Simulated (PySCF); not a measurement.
# A ladder of Hamiltonians for Fm⁸⁶⁺ (fermium, charge +86)

Occupied: 1s1/2, 2s1/2, 2p1/2, 2p3/2, 3s1/2, 3p1/2. Hartree-Fock calculated with PySCF 2.14 in an uncontracted even-tempered set (16 s from 17 bohr⁻², ratio 2.7; 14 p from 20 bohr⁻², ratio 2.7), Gaussian nucleus throughout. NR is non-relativistic, sf-X2C the spin-free one-electron X2C Hamiltonian, X2C adds the bare one-electron spin-orbit term, X2C-SNSO screens it by Boettger's factors, DC is four-component Dirac-Coulomb, and the Gaunt and Breit terms are added at first order (total energies over the DC spinors, levels after relaxing the spinors in that mean field). QED terms are absent. Levels marked empty are virtual spinors of this ion; the basis has s and p functions only, so 3d, which can lie below the n = 4 levels, is absent.

```tsv
Hamiltonian	E (hartree)	E − E(DC) (hartree)	CPU seconds
X2C	-24303.1996	12.5938	0.32
X2C-SNSO	-24294.8470	20.9464	0.32
DC	-24315.7934	0.0000	17
DC+Gaunt	-24271.6595	44.1339	29
DC+Breit	-24275.4085	40.3849	79
```

| level (eV) | X2C | X2C-SNSO | DC | DC+Gaunt | DC+Breit |
| --- | --- | --- | --- | --- | --- |
| 1s1/2 | -151542.5 | -151549.7 | -151807.5 | -151116.6 | -151161.1 |
| 2s1/2 | -36137.7 | -36140.1 | -36186.5 | -36099.5 | -36107.4 |
| 2p1/2 | -35445.5 | -35315.7 | -35363.4 | -35219.2 | -35231.1 |
| 2p3/2 | -29297.8 | -29326.0 | -29352.7 | -29272.3 | -29284.2 |
| 3s1/2 | -14476.0 | -14476.8 | -14488.2 | -14465.8 | -14468.5 |
| 3p1/2 | -14233.9 | -14199.9 | -14212.9 | -14175.5 | -14179.6 |
| 3p3/2 (empty) | -12385.8 | -12393.8 | -12399.9 | -12379.3 | -12383.5 |
| 4s1/2 (empty) | -7516.6 | -7516.8 | -7520.9 | -7512.6 | -7513.9 |

| interval (eV) | X2C | X2C-SNSO | DC | DC+Gaunt | DC+Breit |
| --- | --- | --- | --- | --- | --- |
| 2p3/2 − 2p1/2 | 6148 | 5990 | 6011 | 5947 | 5947 |

Weight of the small component: 1s1/2 0.155, 2s1/2 0.0379, 2p1/2 0.0380, 2p3/2 0.0312, 3s1/2 0.0148, 3p1/2 0.0147, 3p3/2 0.0128, 4s1/2 0.00715.

Koopmans' value for the highest occupied level at DC+Breit: 14179.6 eV, against an ionisation energy of 14180 ± 240 eV (theoretical estimate listed by NIST; NIST Atomic Spectra Database, ionization energies); the former lacks relaxation, correlation, QED and recoil.

The whole ladder took 130 s of wall time on 1 thread of Neoverse-N1 (shared host), launched as `OMP_NUM_THREADS=1 python relrun2.py TASK.json OUT` (a driver that calls PySCF for each Hamiltonian).
